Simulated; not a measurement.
Program: an electronic-structure code. Geometries: PBE0-D4/def2-TZVP. ΔE: electronic, gas phase. CBS: MP2 limit from def2 TZ/QZ plus the TZ coupled-cluster correction, frozen cores. DFT in def2-TZVPP. B3LYP here is the variant with VWN-RPA as its local correlation; programs differ in this. Elements past krypton have def2 core potentials. For Sn outer-core shells are correlated without core-valence functions, which leaves a few kJ/mol of doubt a bond. Each species was taken in one conformer, which may not be the lowest.

Consider the redistribution: `[CH3][SnH]([CH3])[SiH3]` + `CO[SiH2]P` → `[CH3][SnH2][SiH3]` + `CCO[SiH2]P`.

`[CH3][SnH]([CH3])[SiH3]`:

```xyz
14

C     0.246   -1.285   -1.644
Sn   -0.310    0.366   -0.389
C     1.444    1.526    0.046
Si   -1.397   -0.475    1.779
H     0.955   -1.928   -1.121
H     0.713   -0.913   -2.557
H    -0.633   -1.872   -1.911
H    -1.422    1.355   -1.247
H     1.900    1.868   -0.884
H     2.166    0.919    0.592
H     1.185    2.395    0.651
H    -1.788    0.661    2.658
H    -0.445   -1.335    2.536
H    -2.614   -1.281    1.490
```

`CO[SiH2]P`:

Z-matrix (Å, degrees):
```
C
O 1 1.410
H 1 1.096 2 111.6
H 1 1.091 2 108.1 3 119.4
H 1 1.096 2 111.3 3 -121.4
Si 2 1.642 1 123.0 3 60.2
P 6 2.257 2 110.6 1 -61.6
H 6 1.482 2 105.4 1 174.8
H 6 1.492 2 110.9 1 55.5
H 7 1.420 6 94.4 2 -86.4
H 7 1.421 6 91.9 2 179.6
```

`[CH3][SnH2][SiH3]`:

Cartesian coordinates in Å:
```
C -1.582 -0.250 1.100
Sn -0.432 -0.456 -0.699
Si 1.875 0.632 -0.438
H -2.559 -0.715 0.969
H -1.065 -0.735 1.928
H -1.718 0.805 1.335
H -0.261 -2.120 -1.065
H -1.285 0.274 -1.993
H 2.621 -0.005 0.681
H 2.679 0.490 -1.682
H 1.728 2.082 -0.135
```

`CCO[SiH2]P`:

```xyz
14

C     0.991    0.904   -1.886
C     1.127    0.320   -0.503
O    -0.160   -0.008   -0.006
Si   -0.390   -0.685    1.473
P    -2.568   -1.025    1.867
H     0.374    1.804   -1.862
H     0.523    0.184   -2.560
H     1.973    1.166   -2.286
H     1.757   -0.579   -0.528
H     1.612    1.041    0.169
H     0.153    0.203    2.540
H     0.319   -1.994    1.560
H    -2.784   -1.610    0.590
H    -2.927    0.279    1.433
```

| level | ΔE (kJ/mol) | difference from CCSD(T)/CBS |
| --- | --- | --- |
| PBE-D4 | 11.7 | -5.0 |
| r2SCAN-D4 | 10.2 | -6.5 |
| PBE0-D4 | 9.9 | -6.8 |
| B3LYP-D4 | 11.8 | -4.9 |
| ωB97M-V | 9.7 | -7.0 |
| PBE | 10.0 | -6.7 |
| r2SCAN | 9.7 | -7.0 |
| B3LYP | 8.9 | -7.8 |
| SCS-MP2/def2-TZVPP | 14.9 | -1.8 |
| CCSD/def2-TZVPP | 11.0 | -5.7 |
| CCSD(T)/def2-TZVPP | 12.7 | -4.0 |
| HF/def2-QZVPP | 2.1 | -14.6 |
| MP2/def2-QZVPP | 20.3 | 3.6 |
| SCS-MP2/def2-QZVPP | 17.0 | 0.3 |
| HF/CBS(def2) | 2.1 | -14.6 |
| MP2/CBS(def2) | 21.9 | 5.2 |
| CCSD(T)/CBS | 16.7 | 0 |

Largest T1 diagnostic among the species: 0.012.

In def2-TZVPP, CCSD(T) changes the Hartree–Fock value by +10.9 kJ/mol (the triples alone add +1.7 kJ/mol) and MP2 changes it by +16.2 kJ/mol.

CCSD(T)/CBS has its own doubt, a few kJ/mol and more with outer-core shells, so smaller differences from it don't rank the levels.

Wall-clock times of runs on species here (11 to 14 atoms): PBE-D4/def2-TZVPP single point (4 runs), 1.9 to 2.4 s each on 2 to 4 threads, plus one NVIDIA H100 GPU for one of the runs; r2SCAN-D4/def2-TZVPP single point (4 runs), 2.2 to 4.2 s each on 2 to 4 threads, plus one NVIDIA H100 GPU for one of the runs; B97M-V/def2-TZVPP single point, 9 s on 4 threads; wB97M-V/def2-TZVPP single point (4 runs), 2.9 to 12 s each on 2 to 4 threads, plus one NVIDIA H100 GPU for one of the runs; PBE0-D4/def2-TZVP relaxation (4 runs), 9.6 to 28 s each on 2 to 4 threads, plus one NVIDIA H100 GPU for one of the runs; PBE0-D4/def2-TZVP vibrational analysis, 2 min on 4 threads. They ran on various AMD EPYC and Intel Xeon processors (where recorded). Some hosts and some GPUs were shared with other jobs. The program was a development build.
